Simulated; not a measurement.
Species: the uranium ion U+. Configuration: [Rn] 5f3 7s1.5 7p0.5 (fractional occupations, a model configuration). Calculated with a radial shooting solver on a logarithmic mesh with Libxc functionals: scalar-relativistic Kohn-Sham, PBEsol, spin-polarised, spherical densities, finite nucleus; open shells are filled with parallel spins first (spin-orbit coupling, left out, can overturn this in heavy ions); Fermi nuclear charge, rms radius 5.8571 fm.

Radial electron density D(r) = 4 pi r^2 rho(r):

| r (bohr) | D(r) (e/bohr) | spin D(r) |
|---|---|---|
| 0.002362 | 61.19 | 0.000731 |
| 0.002772 | 71.84 | 0.000837 |
| 0.003279 | 83.81 | 0.000944 |
| 0.003848 | 95.52 | 0.00103 |
| 0.004515 | 106.9 | 0.00109 |
| 0.005341 | 117.7 | 0.00111 |
| 0.006268 | 125.9 | 0.00108 |
| 0.007356 | 131.1 | 0.000976 |
| 0.008701 | 132.9 | 0.000806 |
| 0.01021 | 130.8 | 0.000604 |
| 0.01198 | 126.1 | 0.000414 |
| 0.01418 | 120.3 | 0.000309 |
| 0.01663 | 116.9 | 0.000391 |
| 0.01952 | 118.6 | 0.000713 |
| 0.02309 | 128.1 | 0.00128 |
| 0.0271 | 143.9 | 0.00184 |
| 0.0318 | 162.4 | 0.00206 |
| 0.03762 | 177.3 | 0.00144 |
| 0.04415 | 180.4 | -0.0000720 |
| 0.0518 | 170.8 | -0.00173 |
| 0.06128 | 153.9 | -0.00109 |
| 0.07191 | 143.4 | 0.00607 |
| 0.08439 | 147.4 | 0.0255 |
| 0.09983 | 163.7 | 0.0662 |
| 0.1172 | 173.9 | 0.131 |
| 0.1375 | 163.5 | 0.227 |
| 0.1626 | 133.9 | 0.354 |
| 0.1908 | 109.9 | 0.477 |
| 0.224 | 108.0 | 0.551 |
| 0.2649 | 121.3 | 0.511 |
| 0.3109 | 123.3 | 0.345 |
| 0.3648 | 102.6 | 0.127 |
| 0.4316 | 70.14 | 0.000650 |
| 0.5065 | 48.69 | 0.126 |
| 0.5944 | 40.95 | 0.547 |
| 0.7031 | 37.60 | 1.22 |
| 0.8251 | 31.29 | 1.89 |
| 0.9682 | 22.92 | 2.35 |
| 1.145 | 16.04 | 2.44 |
| 1.344 | 12.18 | 2.15 |
| 1.577 | 9.414 | 1.62 |
| 1.866 | 6.536 | 1.04 |
| 2.19 | 4.034 | 0.659 |
| 2.57 | 2.289 | 0.469 |
| 3.04 | 1.328 | 0.404 |
| 3.567 | 0.8980 | 0.372 |
| 4.186 | 0.6205 | 0.310 |
| 4.952 | 0.3661 | 0.209 |
| 5.811 | 0.1783 | 0.113 |
| 6.819 | 0.06917 | 0.0491 |
| 8.067 | 0.01988 | 0.0159 |
| 9.466 | 0.004588 | 0.00401 |
| 11.11 | 0.0007583 | 0.000704 |

D(r) has 4 maxima, at r = 0.00856, 0.0424, 0.118, 0.292 bohr, and minima at 0.0173, 0.0748, 0.208 bohr, inside which lie 1.84, 10.85, 30.07 electrons.

The calculation behind this needed 0.39 s (wall time) on one thread (processor not recorded).
